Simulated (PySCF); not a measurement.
# At⁶⁰⁺: ionisation energy

At⁶⁰⁺ [Ar] 3d7 [3d3/2^4 3d5/2^3, M_J = 9/2] → At⁶¹⁺ [Ar] 3d6 [3d3/2^4 3d5/2^2, M_J = 4], as a difference of total energies. All numbers are calculated (PySCF 2.14, the two-component X2C-1e Hamiltonian, in an uncontracted even-tempered set (15 s from 19 bohr⁻², ratio 2.8; 13 p from 24 bohr⁻², ratio 2.8; 8 d from 24 bohr⁻², ratio 2.8; 3 f from 84 bohr⁻², ratio 3)). Correlated levels: [Ne] frozen; the 72 highest virtual spinors dropped. "Screened" scales the spin-orbit matrix elements by Boettger's factors to mimic the two-electron term; Breit and QED terms are absent.

```json
{"method": "GHF (spin-free)", "ionisation energy (eV)": "6490.6"}
{"method": "GMP2 (spin-free)", "ionisation energy (eV)": "6491.5"}
{"method": "GHF (screened spin-orbit)", "ionisation energy (eV)": "6448.0"}
{"method": "GMP2 (screened spin-orbit)", "ionisation energy (eV)": "6448.2"}
```

Breit and QED terms and the two-electron picture change are absent.

The spin-free rows relax to the high-spin LS determinant and lack the spin-orbit shift.

The labels give the starting determinants; with spin-orbit coupling the two ends relaxed to ⟨J²⟩ = 24.75, ⟨L²⟩ = 16.42, ⟨S²⟩ = 2.49 and ⟨J²⟩ = 20.00, ⟨L²⟩ = 13.58, ⟨S²⟩ = 2.76.

For comparison: 6445 ± 10 eV (theoretical estimate listed by NIST; NIST Atomic Spectra Database, ionization energies).
